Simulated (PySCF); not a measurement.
# 29Si chemical shifts

Theory: GFN2-xTB structure, PBE0/pcSseg-1 with gauge-including orbitals, in PySCF 2.14.0 with density-fitted response routines (rapidly exchanging positions averaged, non-relativistic, one conformer, isolated molecule).

Shieldings were converted by a linear fit to measured shifts: 29Si (scatter 8.9 ppm rms, 25.8 ppm with the 6 outliers that the fit left out vs TMS, solution or neat liquid). Occasional misses reach two or three times the rms, and more in compound classes unlike the fitted ones.

(1) Give the 29Si shifts of `C=C(C)[SiH2][C@@H](F)C[SiH3]`, `[SiH3]O[SiH](O[SiH3])O[SiH2]S`, `CC[SiH2]C/C([SiH3])=C/F`, `CS[Si@H]1[SiH2][Si@H](C)[SiH2]1`, `CS[Si@@H]1[SiH2][SiH2][Si@H]1C`.

(2) Order these by 29Si shift, lowest first.
A. O=COC1=C[SiH2]C=C1
B. [SiH3]Cc1occ2ccccc12
C. C[SiH]1C(=O)C=CC1=O
D. P[Si](P)(P)P

## Answers

(1) 
```json
{"compound": "[CH2:1]=[C:2]([CH3:3])[SiH2:4][C@@H:5]([F:6])[CH2:7][SiH3:8]", "environment": "Si4: silicon bonded to 2 C, 2 H", "δ (ppm)": "-40.9"}
{"compound": "[CH2:1]=[C:2]([CH3:3])[SiH2:4][C@@H:5]([F:6])[CH2:7][SiH3:8]", "environment": "Si8: silicon bonded to C, 3 H", "δ (ppm)": "-70.2"}
{"compound": "[SiH3:1][O:2][SiH:3]([O:4][SiH3:5])[O:6][SiH2:7][SH:8]", "environment": "Si7: silicon bonded to O, S, 2 H", "δ (ppm)": "-22.4"}
{"compound": "[SiH3:1][O:2][SiH:3]([O:4][SiH3:5])[O:6][SiH2:7][SH:8]", "environment": "Si1/5: silicon bonded to O, 3 H (×2)", "δ (ppm)": "-41.5"}
{"compound": "[SiH3:1][O:2][SiH:3]([O:4][SiH3:5])[O:6][SiH2:7][SH:8]", "environment": "Si3: silicon bonded to 3 O, H", "δ (ppm)": "-69.3"}
{"compound": "[CH3:1][CH2:2][SiH2:3][CH2:4]/[C:5]([SiH3:6])=[CH:7]/[F:8]", "environment": "Si3: silicon bonded to 2 C, 2 H", "δ (ppm)": "-41.5"}
{"compound": "[CH3:1][CH2:2][SiH2:3][CH2:4]/[C:5]([SiH3:6])=[CH:7]/[F:8]", "environment": "Si6: silicon bonded to C, 3 H", "δ (ppm)": "-71.9"}
{"compound": "[CH3:1][S:2][Si@H:3]1[SiH2:4][Si@H:5]([CH3:6])[SiH2:7]1", "environment": "Si3: silicon bonded to S, 2 Si, H, in a 4-membered ring", "δ (ppm)": "-24.2"}
{"compound": "[CH3:1][S:2][Si@H:3]1[SiH2:4][Si@H:5]([CH3:6])[SiH2:7]1", "environment": "Si5: silicon bonded to C, 2 Si, H, in a 4-membered ring", "δ (ppm)": "-46.7"}
{"compound": "[CH3:1][S:2][Si@H:3]1[SiH2:4][Si@H:5]([CH3:6])[SiH2:7]1", "environment": "Si4/7: silicon bonded to 2 Si, 2 H, in a 4-membered ring (×2)", "δ (ppm)": "-77.6"}
{"compound": "[CH3:1][S:2][Si@@H:3]1[SiH2:4][SiH2:5][Si@H:6]1[CH3:7]", "environment": "Si3: silicon bonded to S, 2 Si, H, in a 4-membered ring", "δ (ppm)": "-12.9"}
{"compound": "[CH3:1][S:2][Si@@H:3]1[SiH2:4][SiH2:5][Si@H:6]1[CH3:7]", "environment": "Si6: silicon bonded to C, 2 Si, H, in a 4-membered ring", "δ (ppm)": "-35.5"}
{"compound": "[CH3:1][S:2][Si@@H:3]1[SiH2:4][SiH2:5][Si@H:6]1[CH3:7]", "environment": "Si4: silicon bonded to 2 Si, 2 H, in a 4-membered ring", "δ (ppm)": "-82.8"}
{"compound": "[CH3:1][S:2][Si@@H:3]1[SiH2:4][SiH2:5][Si@H:6]1[CH3:7]", "environment": "Si5: silicon bonded to 2 Si, 2 H, in a 4-membered ring", "δ (ppm)": "-91.9"}
```

(2) B (-66.7 ppm, silicon bonded to C, 3 H), C (-57.4 ppm, silicon bonded to 3 C, H, in a 5-membered ring), A (-41.4 ppm, silicon bonded to 2 C, 2 H, in a 5-membered ring), D (2.5 ppm, silicon bonded to 4 P).

Time and hardware: 9 timed runs behind this (PBE0/pcSseg-1 NMR shielding; inputs of 13 to 21 atoms) took 19 to 93 s of wall time each (median 71 s), on one thread of various AMD EPYC and Arm Neoverse processors (where recorded). Some hosts were shared with other jobs, which can slow a run.
